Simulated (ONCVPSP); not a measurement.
**LDA (Perdew-Wang 92) ONCV dataset for lithium (Li), non-relativistic all-electron reference.**

The input file (ONCVPSP 4.0.1):

```
# ATOM AND REFERENCE CONFIGURATION
# atsym  z   nc   nv     iexc    psfile
  Li 3.00    0    2  -001012      upf
#
#   n    l    f
    1    0    2.00
    2    0    1.00
#
# PSEUDOPOTENTIAL AND OPTIMIZATION
# lmax
    1
#
#   l,   rc,      ep,       ncon, nbas, qcut
    0    1.10    0.00    3    5   11.60
    1    1.05    0.23    4    8    7.60
#
# LOCAL POTENTIAL
# lloc, lpopt,  rc(5),   dvloc0
    4    5    0.80    1.00
#
# VANDERBILT-KLEINMAN-BYLANDER PROJECTORs
# l, nproj, debl
    0    2    0.50
    1    2    2.70
#
# MODEL CORE CHARGE
# icmod, fcfact, rcfact
    0    0.00    0.00
#
# LOG DERIVATIVE ANALYSIS
# epsh1, epsh2, depsh
   -3.00    5.00    0.02
#
# OUTPUT GRID
# rlmax, drl
    6.00    0.01
#
# TEST CONFIGURATIONS
# ncnf
    4
# nvcnf
#   n    l    f
    2
    1    0    2.00
    2    0    0.00
#
    2
    1    0    2.00
    2    0    0.50
#
    3
    1    0    2.00
    2    0    0.00
    2    1    1.00
#
    2
    1    0    1.00
    2    0    1.00
#
```

Command:

```bash
oncvpspnr.x < Li.dat > Li.out
```

Output (shortened: citation, most of the input echo, consistency checks and plot data are left out):

```
ONCVPSP  (Optimized Norm-Conservinng Vanderbilt PSeudopotential)
scalar-relativistic version 4.0.1

test_data: must have ncon+3 <= nbas <= ncon+5, l=   0
 for nproj=2
ERROR: test_data found   1 ERROR; stopping
```

oncvpspnr.x prints “scalar-relativistic version” in its banner although the run is non-relativistic.

The run stopped because the input breaks a rule of the program on the basis size: nbas must lie between ncon + 3 and ncon + 5.

The run took about 0.01 s on one core of a shared server CPU.
